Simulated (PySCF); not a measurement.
## Electron correlation in C(2+) (carbon, charge +2)

[He] 2s1 3s1, high-spin 3S determinant (an excited configuration). Computed with PySCF 2.14 in dyall-av3z (15s9p3d2f, 71 functions), with the non-relativistic Hamiltonian (point nucleus). Frozen: 1s2; 2 electrons correlated; the 13 highest virtual orbitals of each spin left out.

With two correlated electrons CCSD is exact within the correlated space (frozen core and kept virtual orbitals).

```json
{"level": "CCSD", "correlation energy (mhartree)": "-11.62"}
```

Diagnostics: T1 = 0.0081, D1 = 0.0162, largest double amplitude 0.085.

Question: Is a single reference adequate?

Answer: Mostly. T1 lies below 0.03, but a double amplitude of this size points to a near-degeneracy that CCSD handles and MP2 describes poorly.
